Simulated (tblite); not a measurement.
Species: C₃H₅F₃SeSi.
Bonds: F1–C2, C2–F3, C2–C4 (double), C4–F5, C4–C6, C6–Si7, Si7–Se8. Hydrogens: H9, H10 on C6; H11, H12 on Si7; H13 on Se8.

Computed with GFN2-xTB (tblite), gas phase: L-BFGS steps from a force-field or distance-geometry start until the largest atomic force falls under 0.01 eV/Å.

Step 31: E = -763.7196 eV
```
atom  x, y, z in Å  |  force x, y, z in eV/Å
F1     -2.7878   -0.6128    0.6630    0.026   0.003  -0.011
C2     -2.1664    0.4788    0.2185    0.021   0.003  -0.013
F3     -3.0385    1.3570   -0.2584   -0.005   0.003   0.006
C4     -0.8478    0.6274    0.2638   -0.036  -0.015   0.025
F5     -0.3230    1.7800   -0.2141    0.015  -0.028   0.036
C6      0.1328   -0.3676    0.7450   -0.035   0.019   0.040
Si7     1.2602   -0.9894   -0.6814    0.066  -0.030  -0.059
Se8     2.8392    0.6075   -1.0491    0.000  -0.055  -0.008
H9     -0.3967   -1.2028    1.1929   -0.028   0.010   0.007
H10     0.7651    0.0865    1.5097   -0.036   0.018   0.024
H11     0.4437   -1.2198   -1.8709    0.014   0.011   0.004
H12     1.9365   -2.1957   -0.2128    0.000   0.021  -0.017
H13     2.1781    1.6512   -0.3239   -0.003   0.039  -0.034
```

Step 32: E = -763.7202 eV
```
atom  x, y, z in Å  |  force x, y, z in eV/Å
F1     -2.7851   -0.6128    0.6608    0.013  -0.002  -0.016
C2     -2.1648    0.4795    0.2164    0.022  -0.005  -0.007
F3     -3.0374    1.3574   -0.2603    0.006  -0.001   0.009
C4     -0.8461    0.6256    0.2634   -0.039   0.009   0.029
F5     -0.3177    1.7785   -0.2085    0.011  -0.007   0.017
C6      0.1336   -0.3693    0.7457   -0.057   0.031   0.063
Si7     1.2596   -0.9896   -0.6810    0.066  -0.034  -0.057
Se8     2.8383    0.6071   -1.0453    0.005  -0.043  -0.008
H9     -0.3973   -1.2006    1.1978   -0.032  -0.023  -0.002
H10     0.7630    0.0868    1.5113   -0.014   0.023   0.022
H11     0.4431   -1.2199   -1.8699    0.006   0.014  -0.005
H12     1.9355   -2.1967   -0.2175    0.011   0.007  -0.007
H13     2.1709    1.6546   -0.3306    0.002   0.033  -0.037
```

Task: Estimate the geometry and energy of step 33. (The exact step hangs on the optimiser's Hessian estimate; all steps are aligned on step 32, rigid shifts and turns removed.)

Result: E = -763.7209 eV, largest force 0.079 eV/Å
```
atom  x, y, z in Å  |  force x, y, z in eV/Å
F1     -2.7825   -0.6132    0.6593   -0.005  -0.011  -0.019
C2     -2.1641    0.4800    0.2147    0.012  -0.011  -0.001
F3     -3.0378    1.3576   -0.2606    0.011  -0.002   0.009
C4     -0.8457    0.6242    0.2629   -0.023   0.028   0.034
F5     -0.3131    1.7771   -0.2034    0.005   0.012  -0.001
C6      0.1326   -0.3707    0.7469   -0.048   0.024   0.058
Si7     1.2602   -0.9894   -0.6813    0.032  -0.023  -0.025
Se8     2.8384    0.6057   -1.0433    0.016  -0.022  -0.007
H9     -0.3993   -1.1994    1.2017   -0.030  -0.044  -0.012
H10     0.7594    0.0875    1.5131    0.004   0.024   0.019
H11     0.4440   -1.2203   -1.8693   -0.005   0.017  -0.018
H12     1.9349   -2.1969   -0.2214    0.025  -0.014   0.005
H13     2.1687    1.6583   -0.3371    0.005   0.022  -0.042
```

The energy changes by -0.0006 eV. The first-order estimate −F·Δx gives -0.0009 eV and the mean of the old and new forces, exact on a quadratic surface, -0.0006 eV. The step makes an angle of 68° with the force vector and moves no atom by more than 0.008 Å.

The cost below is that of the whole relaxation. Time: 1.1 s of wall time. Hardware: one thread of an Arm Neoverse N1, no GPU, shared host with 64 logical CPUs at a one-minute load of 56.
